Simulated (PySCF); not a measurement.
Give a B3LYP/def2-SV(P) geometry of InChI=1S/C4H8N2OSi/c1-6(4-7)8-3-2-5/h4H,3,8H2,1H3.

```xyz
16
C4H8N2OSi angstrom
C      1.185   -0.200    1.979
N      0.944   -0.182    0.538
C      1.923    0.204   -0.338
O      1.764    0.236   -1.544
Si    -0.594   -0.709   -0.213
C     -1.389    0.720   -1.200
C     -2.718    0.369   -1.679
N     -3.773    0.047   -2.038
H      1.093   -1.219    2.396
H      0.479    0.457    2.516
H      2.208    0.160    2.186
H      2.889    0.490    0.147
H     -1.465   -1.059    0.946
H     -0.386   -1.891   -1.092
H     -1.446    1.620   -0.561
H     -0.722    0.955   -2.047
```

Any rigid rotation of these coordinates is as good. Atoms count from 1 in this order. The C–N distances run from 1.160 Å (C7≡N8, drawn triple) to 1.462 Å (C1–N2, drawn single), a spread of 0.302 Å. Of the pairs four or more bonds apart, H11···H12 is among the closest relative to their van der Waals radii: 2.18 Å, 91 % of the sum of Bondi's values. Si5 (SiH2 silicon) is distorted tetrahedral (angles from 104.2° to 111.2°). N2 (amide nitrogen) is planar (angles 123.5°, 121.1° and 115.4°, sum 360.0°, 0.02 Å off the plane of its three neighbours).

Bonds between heavy atoms (Å): C1–N2 1.462, N2–C3 1.369, C3=O4 1.217, N2–Si5 1.791, Si5–C6 1.910, C6–C7 1.456, C7≡N8 1.160.

Computed, not measured: PySCF, B3LYP/def2-SV(P) geometry optimisation, gas phase.

Point group: C1 (no symmetry element, even within 0.4 Å). B3LYP/def2-SV(P) frequencies: not computed here. One conformer, not necessarily the lowest (C1–N2–C3–O4 180°, C1–N2–Si5–C6 120°, N2–Si5–C6–C7 -173°).

The B3LYP/def2-SV(P) geometry optimisation behind this (16 atoms in its input) took 76 s of wall time on one thread of Arm Neoverse V1, with a peak memory of 0.6 GiB. The host was shared, so the time is rough.
